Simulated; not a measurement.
Results of a calculation; reference values are marked as such.
All-electron atom: neutral cadmium in [Kr] 4d8 5s2 5p2 (not the ground configuration).

Level of theory: scalar-relativistic Kohn-Sham, r2SCAN, spin-unpolarised, spherical densities, finite nucleus; meta-GGA in the generalised Kohn-Sham scheme; Fermi nuclear charge, rms radius 4.6087 fm (a radial shooting solver on a logarithmic mesh with Libxc functionals).

Energy parts (Ry):
total: -11188.35564
kinetic: 11642.66599
electron-nucleus: -27007.51285
Hartree: 4484.68683
exchange-correlation: -308.19561

Orbitals (lengths in bohr, moments of r in powers of bohr; <r^-3> diverges for s and p1/2; r(max) is where P^2 peaks):
orbital  occ.  eigenvalue (Ry)  <r^-3>   r(max)
1s          2        -1954.351       -  0.01968
2s          2        -292.1483       -   0.1112
2p          6        -262.0383    4068  0.08901
3s          2        -55.75538       -   0.3233
3p          6        -45.80107   739.0   0.3168
3d         10        -30.26230   100.8   0.2663
4s          2         -8.97486       -   0.7945
4p          6         -6.00806   126.7   0.8420
4d          8         -1.69996   11.64   0.9588
5s          2         -0.75624       -    2.143
5p          2         -0.27341   8.318    2.666

The highest occupied level is 5p at -3.720 eV. The density falls to 0.001 e/bohr^3 at r = 4.83 bohr.

Run on one thread of a shared host, so times are rough (Arm Neoverse N1): 0.14 s of CPU time, 0.14 s wall, 12 iterations on 2437 mesh points.
